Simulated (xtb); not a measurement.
xtb input (GFN1-xTB):

```bash
xtb mol.xyz --gfn 1 --opt tight --chrg 0 --uhf 5
```
mol.xyz:
```
3

Re     0.00000000     0.00000000     0.00000000
F     -0.00000000    -0.00000000    -1.92957506
F      0.00000000     0.00000000     1.92957506
```

Output:

```
           -------------------------------------------------
          |                Calculation Setup                |
           -------------------------------------------------

           -------------------------------------------------
          |                 G F N 1 - x T B                 |
           -------------------------------------------------

        Reference                      10.1021/acs.jctc.7b00118
      * Hamiltonian:
        H0-scaling (s, p, d)           1.850000    2.250000    2.000000
        zeta-weighting                 0.000000
      * Dispersion:
        s8                             2.400000
        a1                             0.630000
        a2                             5.000000
        s9                             0.000000
      * Repulsion:
        kExp                           1.500000
        rExp                           1.000000
      * Coulomb:
        alpha                          2.000000
        third order                    atomic
        anisotropic                    false
      * Halogen bond correction:
        rad-scale                      1.300000
        damping                        0.440000

          ...................................................
          :                      SETUP                      :
          :.................................................:
          :  # basis functions                  18          :
          :  # atomic orbitals                  17          :
          :  # shells                            7          :
          :  # electrons                        21          :
          :  # halogen bonds                     0          :
          :  max. iterations                   250          :
          :  Hamiltonian                  GFN1-xTB          :
          :  restarted?                      false          :
          :  GBSA solvation                  false          :
          :  PC potential                    false          :
          :  electronic temp.          300.0000000     K    :
          :  accuracy                    1.0000000          :
          :  -> integral cutoff          0.2500000E+02      :
          :  -> integral neglect         0.1000000E-07      :
          :  -> SCF convergence          0.1000000E-05 Eh   :
          :  -> wf. convergence          0.2000000E-04 e    :
          :  Broyden damping             0.4000000          :
          :  net charge                          0          :
          :  unpaired electrons                  5          :
          ...................................................

 iter      E             dE          RMSdq      gap      omega  full diag
   1    -12.4637185 -0.124637E+02  0.896E+00    4.31       0.0  T
   2    -12.4642584 -0.539916E-03  0.546E+00    4.33       1.0  T
   3    -12.4613643  0.289412E-02  0.895E-01    4.24       1.0  T
   4    -12.4646614 -0.329707E-02  0.571E-02    4.29       1.0  T
   5    -12.4646699 -0.849039E-05  0.163E-02    4.29       3.5  T
   6    -12.4646700 -0.115406E-06  0.409E-03    4.29      14.1  T
   7    -12.4646700 -0.547427E-07  0.719E-06    4.29    8030.7  T
[...]
        10        1.0000           -0.4404974             -11.9865
        11        1.0000           -0.4179511             -11.3730
        12        1.0000           -0.4116658             -11.2020
        13        1.0000           -0.4116658             -11.2020 (HOMO)
        14                         -0.2581561              -7.0248 (LUMO)
        15                         -0.2581561              -7.0248
        16                         -0.0492036              -1.3389
        17                          0.0320669               0.8726
      -------------------------------------------------------------
                  HL-Gap            0.1535097 Eh            4.1772 eV
             Fermi-level           -0.4075554 Eh          -11.0901 eV

 SCC (total)                   0 d,  0 h,  0 min,  0.001 sec
 SCC setup                      ...        0 min,  0.000 sec (  2.293%)
 Dispersion                     ...        0 min,  0.000 sec (  0.421%)
 classical contributions        ...        0 min,  0.000 sec (  0.179%)
 integral evaluation            ...        0 min,  0.001 sec ( 47.000%)
 iterations                     ...        0 min,  0.000 sec ( 10.425%)
 molecular gradient             ...        0 min,  0.000 sec ( 36.284%)
 printout                       ...        0 min,  0.000 sec (  2.988%)

         :::::::::::::::::::::::::::::::::::::::::::::::::::::
         ::                     SUMMARY                     ::
         :::::::::::::::::::::::::::::::::::::::::::::::::::::
         :: total energy             -12.464175255636 Eh    ::
         :: gradient norm              0.000000061963 Eh/a0 ::
         :: HOMO-LUMO gap              4.177211212097 eV    ::
         ::.................................................::
         :: SCC energy               -12.467591158125 Eh    ::
         :: -> electrostatic           0.095416209644 Eh    ::
         :: repulsion energy           0.003791140929 Eh    ::
         :: dispersion energy         -0.000375238439 Eh    ::
         :: halogen bond corr.         0.000000000000 Eh    ::
         :: add. restraining           0.000000000000 Eh    ::
         :: total charge               0.000000000000 e     ::
         :::::::::::::::::::::::::::::::::::::::::::::::::::::

           -------------------------------------------------
          |                Property Printout                |
           -------------------------------------------------

    * Orbital Energies and Occupations

         #    Occupation            Energy/Eh            Energy/eV
      -------------------------------------------------------------
         1        2.0000           -0.8189104             -22.2837
         2        2.0000           -0.8127573             -22.1163
         3        2.0000           -0.5491164             -14.9422
         4        2.0000           -0.5304905             -14.4354
         5        2.0000           -0.5304905             -14.4354
         6        2.0000           -0.5280382             -14.3687
         7        2.0000           -0.5280382             -14.3687
         8        2.0000           -0.5199021             -14.1473
         9        1.0000           -0.4404974             -11.9865
        10        1.0000           -0.4404974             -11.9865
        11        1.0000           -0.4179511             -11.3730
        12        1.0000           -0.4116658             -11.2020
        13        1.0000           -0.4116658             -11.2020 (HOMO)
        14                         -0.2581561              -7.0248 (LUMO)
        15                         -0.2581561              -7.0248
        16                         -0.0492036              -1.3389
        17                          0.0320669               0.8726
      -------------------------------------------------------------
                  HL-Gap            0.1535097 Eh            4.1772 eV
             Fermi-level           -0.4075554 Eh          -11.0901 eV

  Mulliken/CM5 charges         n(s)   n(p)   n(d)
     1Re    0.78581  0.96056   0.628  0.434  5.152
     2F    -0.39290 -0.48028   1.810  5.582  0.000
     3F    -0.39290 -0.48028   1.810  5.582  0.000

Wiberg/Mayer (AO) data.
largest (>0.10) Wiberg bond orders for each atom

 ---------------------------------------------------------------------------
     #   Z sym  total        # sym  WBO       # sym  WBO       # sym  WBO
 ---------------------------------------------------------------------------
     1  75 Re   2.046 --     2 F    1.023     3 F    1.023
     2   9 F    1.082 --     1 Re   1.023
     3   9 F    1.082 --     1 Re   1.023
 ---------------------------------------------------------------------------

Topologies differ in total number of bonds
Writing topology from bond orders to xtbtopo.mol

 dipole moment from electron density (au)
     X       Y       Z
  -0.0000  -0.0000   0.0000  total (Debye):    0.000

           -------------------------------------------------
          |                Geometry Summary                 |
           -------------------------------------------------

      molecular mass/u    :      224.2035109
   center of mass at/Å    :       -0.0000000       0.0000000       0.0000000
  moments of inertia/u·Å² :        0.4877516E-28   0.1338876E+03   0.1338876E+03
rotational constants/cm⁻¹ :        0.3456192E+30   0.1259088E+00   0.1259088E+00

optimized geometry written to: xtbopt.xyz
Note: The following floating-point exceptions are signalling: IEEE_UNDERFLOW_FLAG IEEE_DENORMAL
normal termination of xtb

           -------------------------------------------------
          | TOTAL ENERGY              -12.464175255636 Eh   |
          | GRADIENT NORM               0.000000061963 Eh/α |
          | HOMO-LUMO GAP               4.177211212097 eV   |
           -------------------------------------------------

------------------------------------------------------------------------
------------------------------------------------------------------------
 total:
 SCF:
 ANC optimizer:
```
